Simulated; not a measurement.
Species: Pd I. Configuration: [Ar] 3d10 4s2 4p4 4d10 5p2 (not the ground configuration).

Method: Dirac Kohn-Sham, LDA (Slater exchange, Perdew-Wang correlation), spin-unpolarised, spherical densities, finite nucleus; open shells are shared between the two j in proportion to 2j + 1; Fermi nuclear charge, rms radius 4.5318 fm; computed with a radial shooting solver on a logarithmic mesh with Libxc functionals.

Energy parts (hartree):
total: -5037.97494
kinetic: 5260.39081
electron-nucleus: -12195.16024
Hartree: 2035.43400
exchange-correlation: -138.63950

Orbitals (lengths in bohr, moments of r in powers of bohr; r(90%) holds 90 % of the orbital's charge):
| orbital | occ. | eigenvalue (hartree) | r(90%) | <r^2> | small-component weight |
|---|---|---|---|---|---|
| 1s1/2 | 2 | -887.0990 | 0.0572 | 0.001374 | 2.83e-02 |
| 2s1/2 | 2 | -130.0075 | 0.214 | 0.02254 | 5.90e-03 |
| 2p1/2 | 2 | -120.7219 | 0.192 | 0.01686 | 5.92e-03 |
| 2p3/2 | 4 | -114.8705 | 0.199 | 0.01820 | 5.69e-03 |
| 3s1/2 | 2 | -23.88948 | 0.560 | 0.1651 | 1.64e-03 |
| 3p1/2 | 2 | -20.21626 | 0.561 | 0.1606 | 1.59e-03 |
| 3p3/2 | 4 | -19.19577 | 0.576 | 0.1699 | 1.53e-03 |
| 3d3/2 | 4 | -12.65961 | 0.564 | 0.1510 | 1.42e-03 |
| 3d5/2 | 6 | -12.45590 | 0.569 | 0.1539 | 1.40e-03 |
| 4s1/2 | 2 | -3.62058 | 1.36 | 0.9918 | 4.22e-04 |
| 4p1/2 | 1.33333 | -2.46717 | 1.48 | 1.151 | 3.68e-04 |
| 4p3/2 | 2.66667 | -2.29487 | 1.53 | 1.222 | 3.50e-04 |
| 4d3/2 | 4 | -0.54718 | 2.14 | 2.198 | 2.15e-04 |
| 4d5/2 | 6 | -0.52669 | 2.17 | 2.258 | 2.11e-04 |
| 5p1/2 | 0.666667 | -0.11386 | 5.88 | 16.95 | 2.67e-05 |
| 5p3/2 | 1.33333 | -0.10481 | 6.11 | 18.33 | 2.45e-05 |

The highest occupied level is 5p3/2 at -2.852 eV. The electron density at the nucleus is 1.322e+05 e/bohr^3. The density falls to 0.001 e/bohr^3 at r = 4.97 bohr.

The calculation behind this took 0.12 s on one thread (processor not recorded).
